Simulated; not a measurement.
A set of 12 reactions (hydrogenolysis), with CCSD(T)/CBS values in kJ/mol:

| reaction | ΔE |
| --- | --- |
| `O[Si](O)(F)[SiH2]Cl` + H₂ → `O[SiH](O)[SiH2]Cl` + H–F | 140.3 |
| `NC[O][GaH2]` + H₂ → `C[O][GaH2]` + NH₃ | -59.5 |
| `O[SiH](O)[SiH](O)F` + H₂ → `O[SiH2][SiH](O)F` + H₂O | 87.5 |
| `[CH3][GeH]([CH3])[PH2]` + H₂ → `[CH3][GeH2][CH3]` + PH₃ | 9.5 |
| `C=C[B](C)[InH2]` + H₂ → `C[BH][InH2]` + `C=C` | 8.8 |
| `O[SiH](O)N[SiH3]` + H₂ → `O[SiH2]N[SiH3]` + H₂O | 99.5 |
| `Cl[Si]1(I)CO1` + H₂ → `I[SiH]1CO1` + HCl | 75.1 |
| `COC(F)CF` + H₂ → `FCCF` + CH₃OH | -45.3 |
| `NCS[SiH2]O` + H₂ → `NCS[SiH3]` + H₂O | 90.2 |
| `CC(O)([SiH3])Cl` + H₂ → `CC(O)[SiH3]` + HCl | -52.7 |
| `BS[SiH2]OC` + H₂ → `BS[SiH3]` + CH₃OH | 82.6 |
| `CCCC(=O)CCC` + H₂ → `CCCC(=O)CC` + CH₄ | -64.6 |

Computed with an electronic-structure code on PBE0-D4/def2-TZVP structures; ΔE is electronic, products minus reactants. CBS: MP2 limit from def2 TZ/QZ plus the TZ coupled-cluster correction, frozen cores. This one scheme is used for every species. DFT in def2-TZVPP. B3LYP here is the variant with VWN-RPA as its local correlation; programs differ in this. def2 core potentials past Kr. For Ga, Ge, I, In outer-core shells are correlated without core-valence functions, which leaves a few kJ/mol of doubt a bond. Scalar relativity is left out up to krypton. One conformer a species, not always the lowest.

Task: Give the mean, mean absolute and largest difference (level minus CCSD(T)/CBS, kJ/mol) for: r2SCAN-D4, PBE0-D4, B3LYP-D4, ωB97X-V, ωB97M-V, PBE0, SCS-MP2/def2-TZVPP, CCSD/def2-TZVPP, HF/def2-QZVPP, MP2/def2-QZVPP, SCS-MP2/def2-QZVPP, HF/CBS(def2), MP2/CBS(def2), CCSD/CBS(def2). (An estimate is asked.)

Result: The calculation gave: 
```tsv
level	mean	mean absolute	largest
r2SCAN-D4	5.6	6.0	11.1
PBE0-D4	-2.0	2.9	-7.9
B3LYP-D4	1.3	2.5	5.5
ωB97X-V	-0.6	2.9	-7.5
ωB97M-V	0.9	2.7	-4.4
PBE0	-6.8	6.8	-14.8
SCS-MP2/def2-TZVPP	0.2	1.8	-3.4
CCSD/def2-TZVPP	-5.5	5.5	-12.7
HF/def2-QZVPP	-15.2	16.3	-32.9
MP2/def2-QZVPP	5.5	5.5	9.2
SCS-MP2/def2-QZVPP	0.8	2.0	3.6
HF/CBS(def2)	-15.1	16.3	-32.9
MP2/CBS(def2)	6.0	6.0	11.4
CCSD/CBS(def2)	-4.3	4.3	-8.6
```

The largest T1 diagnostic in the set is 0.015, for `C[O][GaH2]` (customary mark 0.02).

CCSD(T)/CBS is a level of theory with its own doubt, and the functionals carry their triple-zeta basis error, so these figures describe this set and don't rank the functionals.

Wall times of runs on species here (2 to 22 atoms): PBE0-D4/def2-TZVPP single point (33 runs), 0.05 to 7 s each on 2 to 4 threads, plus one NVIDIA H100 GPU for 2 of the runs; B97M-V/def2-TZVPP single point (31 runs), 0.15 to 18 s each on 2 to 4 threads, plus one NVIDIA H100 GPU for 2 of the runs; MP2/def2-QZVPP single point (23 runs), 4.3 to 52 s each on 2 to 4 threads, plus one NVIDIA H100 GPU for 2 of the runs; PBE0-D4/def2-TZVP vibrational analysis (29 runs), 0.15 s to 5.7 min each on 2 to 4 threads. They ran on various AMD EPYC, Arm Neoverse and Intel Xeon processors (where recorded). Some hosts and some GPUs were shared with other jobs. The program was a development build.
